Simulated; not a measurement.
The lowest singlet and triplet of C5H5 (SMILES C1=C[CH+]C=C1); geometries from B3LYP-D3(BJ)/def2-TZVP, each state relaxed from the structure named, with no frequency check.
Singlet (charge 1, multiplicity 1):
```xyz
10

C     -0.57304    -1.05649     0.19451
C     -1.24015     0.07103    -0.09832
C     -0.24106     1.10262    -0.25895
C      1.09535     0.59129    -0.05722
C      0.96032    -0.71491     0.22150
H     -0.97315    -2.04230     0.38498
H     -2.30342     0.21235    -0.20034
H     -0.46714     2.13669    -0.50179
H      2.00094     1.17119    -0.12458
H      1.73430    -1.43919     0.43263
```
Triplet (charge 1, multiplicity 3):
```xyz
10

C     -0.48954    -1.08522     0.20640
C     -1.19922     0.10561    -0.10321
C     -0.25162     1.15049    -0.27019
C      1.04371     0.60543    -0.06378
C      0.89667    -0.77631     0.23078
H     -0.92709    -2.05519     0.39089
H     -2.27110     0.20001    -0.19546
H     -0.47653     2.17880    -0.51169
H      1.97659     1.14656    -0.12078
H      1.69813    -1.47019     0.43705
```

A positive gap puts the triplet lower; no zero-point energy. R- takes a restricted singlet. U- takes an unrestricted singlet (broken symmetry where lower, unprojected). The triplet is unrestricted in single-reference levels.

Correlated levels freeze the cores.

Programs: an electronic-structure code with Gaussian orbitals.

### Question
One of these levels gives 35.9 kJ/mol for the gap E(singlet) − E(triplet), adiabatic. Name it.
(A) R-HF/cc-pVDZ
(B) U-MP2/cc-pVTZ (spin-contaminated)
(C) U-SVWN5/def2-TZVPP (spin-contaminated)
(D) R-SCS-MP2/cc-pVDZ

### Answer
D, R-SCS-MP2/cc-pVDZ. The others give 81.4 (R-HF/cc-pVDZ), 28.8 (U-SVWN5/def2-TZVPP (spin-contaminated)), 90.3 (U-MP2/cc-pVTZ (spin-contaminated))

Doubts at one or more of the structures used: a restricted determinant that unrestricted orbitals would lower (R-HF/cc-pVDZ, R-SCS-MP2/cc-pVDZ).
